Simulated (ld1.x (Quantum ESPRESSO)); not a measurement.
actinium (Ac): TM pseudisation with PBE, fully relativistic reference atom.

Input for ld1.x (Quantum ESPRESSO) 7.5:

```
&input
   title='Ac', zed=89., rel=2, dft='PBE', iswitch=3,
   config='[Rn] 5f-2 6d1 7s2 7p0', rel_dist='average',
   nld=7, rlderiv=3.30, eminld=-5.0, emaxld=5.0, deld=0.02
 /
 &inputp
   pseudotype=2, tm=.true., lloc=1,
   nlcc=.true.,
   file_pseudopw='Ac.UPF', file_wfcaegen='ae.wfc', file_wfcncgen='nc.wfc', file_beta='beta', file_chi='chi'
 /
4
6S  1  0   2.00   0.00  2.35  2.35  0.0
6D  3  2   1.00   0.00  2.70  2.70  0.0
5F  4  3  -2.00   0.20  2.70  2.70  0.0
6P  2  1   6.00   0.00  3.05  3.05  0.0
 &test
   configts(1)='6s2 6p6 6d1 7s2 7p0'
 /
```

Command:

```bash
ld1.x < Ac.in > Ac.out
```

Resulting log (shortened: banner, matrices, multipoles, cross overlaps and the repeated all-electron block are left out):

```
[... start of the log left out ...]

      Wfc   6D  rcut= 2.681  Using Troullier-Martins method

      Wfc   5F  rcut= 2.681  Using Troullier-Martins method

      Wfc   5F  rcut= 2.681  Using Troullier-Martins method

     ------------------- End of pseudopotential generation -------------------

 classical turning point too close to mesh           7           0          -1
 classical turning point too close to mesh           7           1           1
 classical turning point too close to mesh           7           1          -2
     Computing logarithmic derivative in   3.29575

       Warning: n=1, l=0 expected 0 nodes, found 1
       Setting wfc to zero for this iteration
       (This warning will only be printed once per wavefunction)

       Warning: n=2, l=1 expected 0 nodes, found 1
       Setting wfc to zero for this iteration
       (This warning will only be printed once per wavefunction)

       Warning: n=2, l=0 expected 1 nodes, found 2
       Setting wfc to zero for this iteration
       (This warning will only be printed once per wavefunction)

       Warning: n=3, l=2 expected 0 nodes, found 1
       Setting wfc to zero for this iteration
       (This warning will only be printed once per wavefunction)

 %%%%%%%%%%%%%%%%%%%%%%%%%%%%%%%%%%%%%%%%%%%%%%%%%%%%%%%%%%%%%%%%%%%%%%%%%%%%%%
     Error in routine run_pseudo (1):
     Errors in PS-KS equation
 %%%%%%%%%%%%%%%%%%%%%%%%%%%%%%%%%%%%%%%%%%%%%%%%%%%%%%%%%%%%%%%%%%%%%%%%%%%%%%

     stopping ...
```

The run stopped because the pseudo-atom solver did not find the valence states with the expected number of nodes, which is the usual sign of a ghost state.

The run took about 2.1 s on one core of a shared server CPU.
